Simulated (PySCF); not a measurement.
C5H5F2O: g tensor and hyperfine couplings

C₅H₅F₂O (doublet state).
Cartesian coordinates in Å at the GFN2-xTB level; atoms count from 1:
```
atom  x, y, z in Å
F1     2.7547   -0.6900    0.9483
C2     2.1850    0.1053    0.0089
F3     2.7457   -0.2573   -1.1714
C4     0.7013   -0.0609   -0.0185
C5    -0.0635   -1.1099   -0.2363
C6    -1.5085   -0.8089   -0.1645
C7    -1.4326    0.7109    0.1565
O8    -0.0443    1.0808    0.2274
H9     2.4647    1.1479    0.2210
H10   -2.0147   -1.0087   -1.1092
H11   -2.0053   -1.3746    0.6239
H12   -1.8889    0.9487    1.1203
H13   -1.8980    1.3171   -0.6242
```

The hyperfine couplings belong to this conformer and change with its torsions.

Identity: `FC(F)C1=[C]CCO1` [radical].

Computed, not measured: UKS B3LYP, pcH-1 on C F H O, non-relativistic, mean-field spin-orbit, GIAO in PySCF. Isolated species at its GFN2-xTB geometry (one conformer only). A GFN2-xTB geometry isn't a minimum of the functional, and hyperfine couplings can be far from their values at a DFT geometry. No stability test was run, so a lower SCF solution isn't excluded.

```
g1, g2, g3 : 2.00047, 2.00228, 2.00239
g_iso      : 2.00171
Form of g  : close to axial: the two nearest values differ by 6 % of g3 − g1
⟨S²⟩       : 0.7630 (exact 0.7500)
```

Hyperfine couplings atom by atom, in MHz; T1 to T3 are the principal values of the dipolar part; ρ(0) is the spin density at the nucleus:

```tsv
atom	isotope	a_iso	T1	T2	T3	Mulliken spin population	ρ(0) (bohr⁻³)
F1	19F	-14.2	-12.2	3.5	8.8	0.00	-0.0034
C2	13C	5.9	-1.6	-1.1	2.6	0.01	0.0052
F3	19F	-13.7	-12.2	3.3	8.8	0.00	-0.0033
C4	13C	69.3	-22.8	1.6	21.2	-0.11	0.0616
C5	13C	486.2	-79.6	-52.8	132.4	1.04	0.4325
C6	13C	33.3	-5.9	-5.7	11.6	-0.02	0.0296
C7	13C	46.5	-6.0	-4.9	10.9	0.06	0.0413
O8	17O	-11.5	-24.1	6.3	17.8	0.03	0.0190
H9	1H	-0.4	-1.6	-0.9	2.6	0.00	-0.0001
H10	1H	13.5	-7.0	-5.3	12.3	0.00	0.0030
H11	1H	13.5	-7.0	-5.3	12.3	0.00	0.0030
H12	1H	-0.3	-3.8	-1.5	5.3	0.00	-0.0001
H13	1H	-0.3	-3.8	-1.5	5.3	0.00	-0.0001
```

Largest spin populations (Mulliken): C5 (+1.04) and C4 (-0.11). C5 is the only atom above +0.15.

Axes: g1 points within 4° of the C2–C4 bond.

Under fast tumbling the dipolar parts average out, and these isotropic splittings remain: 2 × 19F (F1/F3, I = 1/2, 3 lines) with 0.50 mT and 2 × 1H (H10/H11, I = 1/2, 3 lines) with 0.48 mT.

Means are taken over nuclei equivalent by connectivity, which assumes that they swap fast.

The 13C coupling of C5 (486.2 MHz) shows only in satellite lines or after enrichment, since that isotope makes up about 1.07 % of natural carbon.

The 17O coupling of O8 (-11.5 MHz) shows only in satellite lines or after enrichment, since that isotope makes up about 0.038 % of natural oxygen.

Examples of negative spin density at the nucleus (bohr⁻³): F1/F3 (-0.0033).

Run time: the PySCF run behind this (13 atoms in its input) took 51 s of wall time on one thread of Arm Neoverse V2, with a peak memory of 0.99 GiB. The host was shared with other jobs.
